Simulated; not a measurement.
Np57+, 36 electrons, occupied as [Kr] (the NIST ground configuration).

All-electron calculation, non-relativistic Kohn-Sham, LDA (Slater exchange, Perdew-Wang correlation), spin-unpolarised, spherical densities, point nucleus; relativity is left out, which matters for an element this heavy. Program: a radial shooting solver on a logarithmic mesh with Libxc functionals.

Energy parts (hartree):
part                       energy
total                 -23767.6499
kinetic                23764.0320
electron-nucleus      -51535.3517
Hartree                 4305.0476
exchange-correlation    -301.3778

Orbitals (lengths in bohr, moments of r in powers of bohr; <r^-3> diverges for s and p1/2; r(max) is where P^2 peaks; r(90%) holds 90 % of the orbital's charge):
1s: occ. 2; eigenvalue (hartree) -3890.948; r(max) 0.01080; r(90%) 0.0289; <1/r> 92.40
2s: occ. 2; eigenvalue (hartree) -772.8437; r(max) 0.05839; r(90%) 0.104; <1/r> 21.95
2p: occ. 6; eigenvalue (hartree) -752.2239; <r^-3> 29150; r(max) 0.04517; r(90%) 0.0923; <1/r> 21.99
3s: occ. 2; eigenvalue (hartree) -276.8616; r(max) 0.1563; r(90%) 0.241; <1/r> 8.826
3p: occ. 6; eigenvalue (hartree) -267.1619; <r^-3> 6895; r(max) 0.1462; r(90%) 0.233; <1/r> 8.787
3d: occ. 10; eigenvalue (hartree) -249.4305; <r^-3> 1255; r(max) 0.1136; r(90%) 0.208; <1/r> 8.715
4s: occ. 2; eigenvalue (hartree) -137.0599; r(max) 0.3192; r(90%) 0.450; <1/r> 4.527
4p: occ. 6; eigenvalue (hartree) -132.6349; <r^-3> 2384; r(max) 0.3132; r(90%) 0.447; <1/r> 4.483

The highest occupied level is 4p at -3609.2 eV. The electron density at the nucleus is 5.809e+05 e/bohr^3. Virial ratio -V/T = 2.00015. Summed over all electrons, <r^2> = 1.385 bohr^2, which gives a Langevin (diamagnetic) susceptibility term of -1.1 x 10^-6 cm^3/mol.

Cost: the calculation behind this took 0.05 s (wall time) on one thread (processor not recorded).
